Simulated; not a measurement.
Results of a calculation; reference values are marked as such.
Ir XLVIII, configuration [Ar] 3d10 4s2 (the NIST ground configuration). Level of theory: non-relativistic Kohn-Sham, TPSS, spin-unpolarised, spherical densities, point nucleus; meta-GGA in the generalised Kohn-Sham scheme; relativity is left out, which matters for an element this heavy (a radial shooting solver on a logarithmic mesh with Libxc functionals).

Normalised radial functions P(r) = r R(r), r in bohr:

r              3p
0.00134    0.0083
0.001703   0.0133
0.002165   0.0211
0.002753   0.0333
0.0035     0.0523
0.004413   0.0803
0.00561    0.1239
0.007132   0.1886
0.009067   0.2826
0.01153    0.4144
0.01465    0.5912
0.01863    0.8138
0.02368    1.0682
0.0301     1.3147
0.03827    1.4769
0.04865    1.4419
0.06185    1.0866
0.07862    0.3439
0.09995   -0.7049
0.1271    -1.7732
0.1615    -2.4453
0.2037    -2.4346
0.259     -1.8094
0.3292    -0.9736
0.4185    -0.3584
0.532     -0.0827
0.6763    -0.0106
0.8597    -0.0007
1.093     0.0000

3p: eigenvalue -4717.6 eV, 1 radial node at r = 0.0855 bohr, <r> = 0.195 bohr, 90 % of the charge inside 0.289 bohr.

Run time: the run behind this took 0.06 s of wall time on one thread (processor not recorded).
